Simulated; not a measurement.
All-electron atom: Po2+ in [Xe] 4f14 5d10 6s1.75 6p2.25 (fractional occupations, a model configuration).

All-electron calculation, Dirac Kohn-Sham, PBE, spin-unpolarised, spherical densities, finite nucleus; open shells are shared between the two j in proportion to 2j + 1; Fermi nuclear charge, rms radius 5.5628 fm. Program: a radial shooting solver on a logarithmic mesh with Libxc functionals.

Energy parts (eV):
| part | energy |
|---|---|
| total | -605161.67 |
| kinetic | 710081.33 |
| electron-nucleus | -1534637.35 |
| Hartree | 230453.81 |
| exchange-correlation | -11059.47 |

Orbitals (lengths in bohr, moments of r in powers of bohr; <r^-3> diverges for s and p1/2; r(90%) holds 90 % of the orbital's charge):
[
 {"orbital": "1s1/2", "occ.": "2", "eigenvalue (eV)": "-93053.92", "<r^-3>": "-", "r(90%)": "0.0285"},
 {"orbital": "2s1/2", "occ.": "2", "eigenvalue (eV)": "-16795.87", "<r^-3>": "-", "r(90%)": "0.102"},
 {"orbital": "2p1/2", "occ.": "2", "eigenvalue (eV)": "-16153.78", "<r^-3>": "-", "r(90%)": "0.0887"},
 {"orbital": "2p3/2", "occ.": "4", "eigenvalue (eV)": "-13697.67", "<r^-3>": "25480", "r(90%)": "0.101"},
 {"orbital": "3s1/2", "occ.": "2", "eigenvalue (eV)": "-4090.089", "<r^-3>": "-", "r(90%)": "0.248"},
 {"orbital": "3p1/2", "occ.": "2", "eigenvalue (eV)": "-3797.654", "<r^-3>": "-", "r(90%)": "0.239"},
 {"orbital": "3p3/2", "occ.": "4", "eigenvalue (eV)": "-3245.848", "<r^-3>": "6077", "r(90%)": "0.263"},
 {"orbital": "3d3/2", "occ.": "4", "eigenvalue (eV)": "-2765.151", "<r^-3>": "1070", "r(90%)": "0.237"},
 {"orbital": "3d5/2", "occ.": "6", "eigenvalue (eV)": "-2648.612", "<r^-3>": "863.6", "r(90%)": "0.243"},
 {"orbital": "4s1/2", "occ.": "2", "eigenvalue (eV)": "-965.5242", "<r^-3>": "-", "r(90%)": "0.531"},
 {"orbital": "4p1/2", "occ.": "2", "eigenvalue (eV)": "-837.4048", "<r^-3>": "-", "r(90%)": "0.538"},
 {"orbital": "4p3/2", "occ.": "4", "eigenvalue (eV)": "-700.5112", "<r^-3>": "1516", "r(90%)": "0.587"},
 {"orbital": "4d3/2", "occ.": "4", "eigenvalue (eV)": "-491.7345", "<r^-3>": "244.0", "r(90%)": "0.607"},
 {"orbital": "4d5/2", "occ.": "6", "eigenvalue (eV)": "-466.1858", "<r^-3>": "192.3", "r(90%)": "0.623"},
 {"orbital": "4f5/2", "occ.": "6", "eigenvalue (eV)": "-194.6865", "<r^-3>": "43.53", "r(90%)": "0.672"},
 {"orbital": "5s1/2", "occ.": "2", "eigenvalue (eV)": "-189.9359", "<r^-3>": "-", "r(90%)": "1.15"},
 {"orbital": "4f7/2", "occ.": "8", "eigenvalue (eV)": "-188.7082", "<r^-3>": "41.15", "r(90%)": "0.682"},
 {"orbital": "5p1/2", "occ.": "2", "eigenvalue (eV)": "-144.7850", "<r^-3>": "-", "r(90%)": "1.23"},
 {"orbital": "5p3/2", "occ.": "4", "eigenvalue (eV)": "-117.6483", "<r^-3>": "296.8", "r(90%)": "1.36"},
 {"orbital": "5d3/2", "occ.": "4", "eigenvalue (eV)": "-53.8234", "<r^-3>": "33.96", "r(90%)": "1.71"},
 {"orbital": "5d5/2", "occ.": "6", "eigenvalue (eV)": "-50.3517", "<r^-3>": "26.16", "r(90%)": "1.77"},
 {"orbital": "6s1/2", "occ.": "1.75", "eigenvalue (eV)": "-34.1199", "<r^-3>": "-", "r(90%)": "2.83"},
 {"orbital": "6p1/2", "occ.": "0.75", "eigenvalue (eV)": "-23.7344", "<r^-3>": "-", "r(90%)": "3.33"},
 {"orbital": "6p3/2", "occ.": "1.5", "eigenvalue (eV)": "-20.4876", "<r^-3>": "34.99", "r(90%)": "3.69"},
 {"orbital": "7s1/2", "occ.": "0", "eigenvalue (eV)": "-10.6804", "<r^-3>": "-", "r(90%)": "6.36"},
 {"orbital": "6d3/2", "occ.": "0", "eigenvalue (eV)": "-9.7252", "<r^-3>": "2.382", "r(90%)": "5.62"},
 {"orbital": "6d5/2", "occ.": "0", "eigenvalue (eV)": "-9.4793", "<r^-3>": "1.894", "r(90%)": "5.75"}
]

The highest occupied level is 6p3/2 at -20.488 eV. The density falls to 0.001 e/bohr^3 at r = 4.05 bohr.

The calculation behind this took 0.22 s (wall time) on one thread (processor not recorded).
